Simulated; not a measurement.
All-electron atom: Rg in [Rn] 5f14 6d9 7s1 7p1 (a chosen configuration; the ground configuration is not known). All-electron calculation, scalar-relativistic Kohn-Sham, PBE, spin-polarised, spherical densities, finite nucleus; open shells are filled with parallel spins first (spin-orbit coupling, left out, can overturn this in heavy ions); Fermi nuclear charge, rms radius 6.05 fm (estimated from 0.836 A^(1/3) + 0.57 fm). Program: a radial shooting solver on a logarithmic mesh with Libxc functionals.

Normalised radial functions P(r) = r R(r), r in bohr:

```
   r/bohr * 6p up, o 6d down, + 7p up (the largest magnitude, 1.1, reaches the edge; | marks zero, & curves that meet)
 0.001028                             &
 0.001688                             &
  0.00275                             &*
 0.004516                             &*
 0.007415                             o+*
  0.01208                             o+  *
  0.01984                             |&    *
  0.03257                             |+ o*
  0.05349                          * +|    o
  0.08714                     *     + |   o
   0.1431                          o  |+ *
    0.235                       o     | +      *
   0.3828                *         +  |      o
   0.6286                             *+    o
    1.032             o               |    +                     *
    1.695         o               +   |              *
    2.762                +  o         | *
    4.535                  +        o *
    7.447                        +    &
    12.13                            +&
```

6p up: eigenvalue -60.284 eV, 4 radial nodes at r = 0.0459, 0.130, 0.291, 0.625 bohr, <r> = 1.20 bohr, 90 % of the charge inside 1.71 bohr. 6d down: eigenvalue -8.977 eV, 3 radial nodes at r = 0.120, 0.306, 0.722 bohr, <r> = 1.78 bohr, 90 % of the charge inside 2.71 bohr. 7p up: eigenvalue -2.390 eV, 5 radial nodes at r = 0.0459, 0.130, 0.289, 0.610, 1.45 bohr, <r> = 4.18 bohr, 90 % of the charge inside 6.48 bohr.

Run time: the calculation behind this took 0.81 s on one thread of Intel Xeon Platinum 8259CL. The host was shared with other jobs.
